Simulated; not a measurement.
Gas-phase electronic energies from the program, PBE0-D4/def2-TZVP geometries. CBS: MP2 limit from def2 TZ/QZ plus the TZ coupled-cluster correction, frozen cores. DFT in def2-TZVPP. B3LYP here is the variant with VWN-RPA as its local correlation; programs differ in this. HSE06 is defined as in plane-wave codes. def2 core potentials past Kr. For In outer-core shells are correlated without core-valence functions, which leaves a few kJ/mol of doubt a bond. One conformer a species, not always the lowest.

Consider the redistribution: `N=[C](N)[InH2]` + `[SiH3]C1=NC1` → `[InH2][C]1=NC1` + `N=C(N)[SiH3]`.

`N=[C](N)[InH2]`:

```xyz
9

N     0.903   -1.172    0.933
C     0.364   -0.134    0.420
N     0.646    1.092    0.954
In   -0.928   -0.196   -1.343
H     0.669   -2.015    0.421
H     1.138    1.100    1.838
H     0.039    1.869    0.768
H    -1.785    1.199   -1.899
H    -1.044   -1.744   -2.093
```

`[SiH3]C1=NC1`:

Cartesian coordinates in Å:
```
Si -0.800 0.056 -1.295
C 0.410 -0.056 0.112
N 1.633 -0.225 0.343
C 0.737 -0.035 1.536
H -1.814 -1.010 -1.105
H -1.455 1.385 -1.224
H -0.087 -0.115 -2.582
H 0.552 -0.910 2.152
H 0.822 0.910 2.064
```

`[InH2][C]1=NC1`:

Z-matrix (Å, degrees):
```
C
C 1 1.474
N 1 1.498 2 50.0
H 1 1.087 2 120.2 3 101.3
H 1 1.087 2 120.2 3 -101.3
In 2 2.140 1 150.9 3 180.0
H 6 1.714 2 117.0 1 -88.2
H 6 1.714 2 117.0 1 88.5
```

`N=C(N)[SiH3]`:

Z-matrix (Å, degrees):
```
Si
C 1 1.898
H 1 1.480 2 109.4
H 1 1.483 2 109.4 3 121.3
H 1 1.492 2 109.5 3 -119.9
N 2 1.368 1 118.5 3 133.2
N 2 1.276 1 114.4 3 -50.1
H 6 1.004 2 119.7 1 -17.6
H 6 1.008 2 119.4 1 -172.7
H 7 1.024 2 112.6 1 -178.3
```

```tsv
level	ΔE (kcal/mol)	difference from CCSD(T)/CBS
LDA (SPW92)	1.5	0.6
PBE-D4	1.2	0.3
revPBE-D4	0.8	-0.1
BLYP-D4	1.4	0.5
r2SCAN-D4	0.8	-0.1
B97M-V	0.7	-0.2
PBE0-D4	0.5	-0.4
B3LYP-D4	0.9	0.0
r2SCAN0-D4	0.3	-0.6
HSE06-D4	0.5	-0.4
BHLYP-D4	0.2	-0.7
CAM-B3LYP-D4	0.5	-0.4
ωB97X-V	0.2	-0.7
B2PLYP	0.7	-0.2
PBE-QIDH	0.0	-0.9
PBE	1.2	0.3
revPBE	1.1	0.2
BLYP	1.5	0.6
r2SCAN	0.8	-0.1
PBE0	0.5	-0.4
B3LYP	0.9	0.0
r2SCANh	0.6	-0.3
r2SCAN0	0.3	-0.6
HSE06	0.5	-0.4
BHLYP	0.2	-0.7
CAM-B3LYP	0.5	-0.4
LC-ωPBE	-0.2	-1.1
RPA@PBE/def2-TZVPP	0.1	-0.8
MP2/def2-SVP	-0.4	-1.3
CCSD/def2-SVP	-0.6	-1.5
CCSD(T)/def2-SVP	-0.3	-1.2
HF/def2-TZVPP	-0.9	-1.8
MP2/def2-TZVPP	0.4	-0.5
SCS-MP2/def2-TZVPP	0.1	-0.8
CCSD(T)/def2-TZVPP	0.2	-0.7
HF/def2-QZVPP	-0.8	-1.7
SCS-MP2/def2-QZVPP	0.5	-0.4
HF/CBS(def2)	-0.7	-1.6
MP2/CBS(def2)	1.0	0.1
CCSD/CBS(def2)	0.6	-0.3
CCSD(T)/CBS	0.9	0
```

Largest T1 diagnostic among the species: 0.015.

From BLYP to BHLYP (50 % exact exchange), in def2-TZVPP and without D4, ΔE moves by −1.4 kcal/mol. In def2-TZVPP, CCSD(T) changes the Hartree–Fock value by +1.1 kcal/mol (the triples alone add +0.3 kcal/mol) and MP2 changes it by +1.2 kcal/mol.

CCSD(T)/CBS has its own doubt, a few kJ/mol and more with outer-core shells, so smaller differences from it don't rank the levels.

Wall-clock times of runs on species here (8 to 10 atoms): revPBE-D4/def2-TZVPP single point (4 runs), 1.1 to 4.2 s each; LC-wPBE/def2-TZVPP single point (4 runs), 1.7 to 5.5 s each; CAM-B3LYP-D4/def2-TZVPP single point (4 runs), 2 to 6.5 s each; r2SCAN0-D4/def2-TZVPP single point (4 runs), 2.5 to 9 s each; MP2/def2-QZVPP single point (4 runs), 14 to 41 s each; PBE0-D4/def2-TZVP vibrational analysis (4 runs), 68 s to 4.4 min each. They ran on 2 threads of various Arm Neoverse and Intel Xeon processors. The hosts were shared with other jobs. The program was a development build.
